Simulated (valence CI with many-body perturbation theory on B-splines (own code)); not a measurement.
# Energy levels of Ds CV

Computed by relativistic CI+MBPT: four valence electrons over a frozen Dirac-Fock core [He], a basis of 11 s, 11 p, 10 d, 8 f, 5 g, 2 h functions for each j, with the one-electron correlation potential Σ1, the two-electron term Σ2, the three-electron term Σ3, Breit, model QED; selected CI, second order for the rest, scaled by the run's own slope (own B-spline code, finite nucleus).

No measured spectrum was set against this ion. As an estimate, large intervals hold to a few tenths of a per cent, small ones and those within an open d or f shell to about a per cent. Among the levels kept, up to 1600 cm⁻¹ of a level comes from second order outside the variational space, and about a tenth of that is noise between levels of different J, which matters for small intervals.

Levels 46 to 90 of 100, with energies above the lowest level, (2s^2 2p1/2^2) J=0. "Leading %" is the weight of the configuration and term that name the level; weights of strongly mixed levels are sums over their largest components and can fall short. In the jj column 3d3/2^4 stands for four electrons in 3d with j = 3/2. Lifetimes count E1, E2, E3, M1 and M2 decay at the calculated energies, and are blank where another channel may lead or the interval is too uncertain; long ones can be off by a factor of two.

| No. | Configuration | Term | J | E (× 10³ cm⁻¹) | Leading % | Lifetime | Second component | Leading jj |
| --- | --- | --- | --- | --- | --- | --- | --- | --- |
| 46 | 2s 2p2 4p | 3P° | 0 | 315970 | 55 | 1.22 fs | 38 % 2s 2p2 4p 5D° | 2s 2p1/2^2 4p1/2 (100 %) |
| 47 | 2s 2p2 4p | 3P° | 1 | 315990 | 33 | 459 as | 19 % 2s 2p2 4p 5D° | 2s 2p1/2^2 4p1/2 (100 %) |
| 48 | 2s2 2p 3s | 3P° | 2 | 316290 | 98 | 702 as |  | 2s^2 2p3/2 3s (98 %) |
| 49 | 2s2 2p 3s | 1P° | 1 | 316420 | 66 | 358 as | 33 % 2s2 2p 3s 3P° | 2s^2 2p3/2 3s (99 %) |
| 50 | 2s2 2p 3p | 3D | 2 | 317790 | 48 | 10.7 fs | 32 % 2s2 2p 3p 1D | 2s^2 2p3/2 3p1/2 (97 %) |
| 51 | 2s2 2p 3p | 3P | 1 | 317810 | 49 | 9.80 fs | 28 % 2s2 2p 3p 3S | 2s^2 2p3/2 3p1/2 (96 %) |
| 52 | 2s 2p2 3s | 5P | 2 | 319050 | 83 | 823 as | 8 % 2s 2p2 3s 3P | 2s 2p1/2 2p3/2 3s (99 %) |
| 53 | 2s 2p2 3s | 3D | 3 | 319320 | 66 | 729 as | 34 % 2s 2p2 3s 5P | 2s 2p1/2 2p3/2 3s (100 %) |
| 54 | 2s 2p2 3s | 3P | 1 | 319500 | 60 | 369 as | 22 % 2s 2p2 3s 5P | 2s 2p1/2 2p3/2 3s (98 %) |
| 55 | 2s 2p2 3s | 3D | 2 | 319770 | 38 | 381 as | 37 % 2s 2p2 3s 3P | 2s 2p1/2 2p3/2 3s (99 %) |
| 56 | 2s 2p2 3p | 5P° | 1 | 320310 | 39 | 730 as | 30 % 2s 2p2 3p 5D° | 2s 2p1/2 2p3/2 3p1/2 (100 %) |
| 57 | 2s 2p2 3p | 5D° | 2 | 320380 | 43 | 429 as | 27 % 2s 2p2 3p 3D° | 2s 2p1/2 2p3/2 3p1/2 (100 %) |
| 58 | 2s 2p2 3p | 3D° | 3 | 320550 | 32 | 290 as | 29 % 2s 2p2 3p 3F° | 2s 2p1/2 2p3/2 3p1/2 (100 %) |
| 59 | 2s 2p2 3s | 3D | 1 | 320650 | 51 | 276 as | 43 % 2s 2p2 3s 1P | 2s 2p1/2 2p3/2 3s (100 %) |
| 60 | 2s 2p2 3s | 3P | 0 | 320690 | 100 | 268 as |  | 2s 2p1/2 2p3/2 3s (100 %) |
| 61 | 2s 2p2 3s | 1D | 2 | 320840 | 42 | 459 as | 35 % 2s 2p2 3s 3P | 2s 2p1/2 2p3/2 3s (99 %) |
| 62 | 2s 2p2 3s | 3P | 1 | 320890 | 76 | 492 as | 14 % 2s 2p2 3s 5P | 2s 2p1/2 2p3/2 3s (99 %) |
| 63 | 2s 2p2 3p | 3P° | 2 | 321440 | 44 | 328 as | 15 % 2s 2p2 3p 1D° | 2s 2p1/2 2p3/2 3p1/2 (99 %) |
| 64 | 2s 2p2 3p | 3F° | 2 | 321770 | 42 | 335 as | 20 % 2s 2p2 3p 3D° | 2s 2p1/2 2p3/2 3p1/2 (98 %) |
| 65 | 2s 2p2 3p | 3D° | 1 | 321780 | 57 | 232 as | 16 % 2s 2p2 3p 3P° | 2s 2p1/2 2p3/2 3p1/2 (99 %) |
| 66 | 2s 2p2 3p | 3P° | 0 | 321810 | 50 | 225 as | 28 % 2s 2p2 3p 5D° | 2s 2p1/2 2p3/2 3p1/2 (100 %) |
| 67 | 2s2 2p 4p | 3P | 1 | 321880 | 50 | 4.38 fs | 30 % 2s2 2p 4p 3S | 2s^2 2p1/2 4p3/2 (99 %) |
| 68 | 2s2 2p 4p | 3D | 2 | 321890 | 50 | 4.23 fs | 33 % 2s2 2p 4p 1D | 2s^2 2p1/2 4p3/2 (99 %) |
| 69 | 2s2 2p 4d | 3F° | 2 | 322200 | 73 | 1.58 fs | 20 % 2s2 2p 4d 1D° | 2s^2 2p1/2 4d3/2 (98 %) |
| 70 | 2s2 2p 4d | 3D° | 1 | 322280 | 49 | 177 as | 32 % 2s2 2p 4d 1P° | 2s^2 2p1/2 4d3/2 (98 %) |
| 71 | 2s 2p2 3p | 1P° | 1 | 322750 | 28 | 324 as | 19 % 2s 2p2 3p 3D° | 2s 2p1/2 2p3/2 3p1/2 (97 %) |
| 72 | 2s2 2p 4d | 3P° | 2 | 324380 | 48 | 288 as | 36 % 2s2 2p 4d 3D° | 2s^2 2p1/2 4d5/2 (100 %) |
| 73 | 2s2 2p 4d | 3F° | 3 | 324390 | 44 | 290 as | 33 % 2s2 2p 4d 1F° | 2s^2 2p1/2 4d5/2 (100 %) |
| 74 | 2s2 2p 4f | 3G | 3 | 324520 | 74 | 550 as | 19 % 2s2 2p 4f 1F | 2s^2 2p1/2 4f5/2 (100 %) |
| 75 | 2s2 2p 4f | 3F | 2 | 324530 | 44 | 531 as | 33 % 2s2 2p 4f 1D | 2s^2 2p1/2 4f5/2 (100 %) |
| 76 | 2p3 3s | 3P° | 2 | 325050 | 49 | 576 as | 22 % 2p3 3s 5S° | 2p1/2^2 2p3/2 3s (98 %) |
| 77 | 2p3 3s | 1P° | 1 | 325150 | 31 | 331 as | 26 % 2p3 3s 3D° | 2p1/2^2 2p3/2 3s (93 %) |
| 78 | 2s2 2p 4f | 3G | 4 | 325500 | 42 | 575 as | 33 % 2s2 2p 4f 1G | 2s^2 2p1/2 4f7/2 (100 %) |
| 79 | 2s2 2p 4f | 3D | 3 | 325500 | 54 | 573 as | 30 % 2s2 2p 4f 3F | 2s^2 2p1/2 4f7/2 (100 %) |
| 80 | 2s 2p2 4p | 3P° | 2 | 326050 | 38 | 4.10 fs | 17 % 2s 2p2 4p 5P° | 2s 2p1/2^2 4p3/2 (100 %) |
| 81 | 2s 2p2 4p | 3D° | 1 | 326130 | 27 | 802 as | 21 % 2s 2p2 4p 1P° | 2s 2p1/2^2 4p3/2 (95 %) |
| 82 | 2p3 3p | 3D | 2 | 326150 | 24 | 160 as | 19 % 2p3 3p 3F | 2p1/2^2 2p3/2 3p1/2 (92 %) |
| 83 | 2p3 3p | 3P | 1 | 326190 | 32 | 161 as | 18 % 2p3 3p 5P | 2p1/2^2 2p3/2 3p1/2 (97 %) |
| 84 | 2s 2p2 4d | 3D | 1 | 326380 | 48 | 1.25 fs | 31 % 2s 2p2 4d 5F | 2s 2p1/2^2 4d3/2 (98 %) |
| 85 | 2s 2p2 4d | 3D | 2 | 326400 | 28 | 1.26 fs | 15 % 2s 2p2 4d 3F | 2s 2p1/2^2 4d3/2 (94 %) |
| 86 | 2s 2p2 4d | 3D | 3 | 328520 | 40 | 296 as | 15 % 2s 2p2 4d 5D | 2s 2p1/2^2 4d5/2 (100 %) |
| 87 | 2s 2p2 4d | 3D | 2 | 328590 | 27 | 287 as | 23 % 2s 2p2 4d 3F | 2s 2p1/2^2 4d5/2 (100 %) |
| 88 | 2s 2p2 4f | 3F° | 3 | 328650 | 29 | 549 as | 16 % 2s 2p2 4f 3G° | 2s 2p1/2^2 4f5/2 (100 %) |
| 89 | 2s 2p2 4f | 3F° | 2 | 328670 | 48 | 545 as | 29 % 2s 2p2 4f 5G° | 2s 2p1/2^2 4f5/2 (100 %) |
| 90 | 2s 2p2 4f | 3F° | 4 | 329630 | 41 | 573 as | 16 % 2s 2p2 4f 5D° | 2s 2p1/2^2 4f7/2 (100 %) |

Cost: the run behind this needed 2 min of wall time on one thread of Arm Neoverse V2. The host was shared with other jobs.
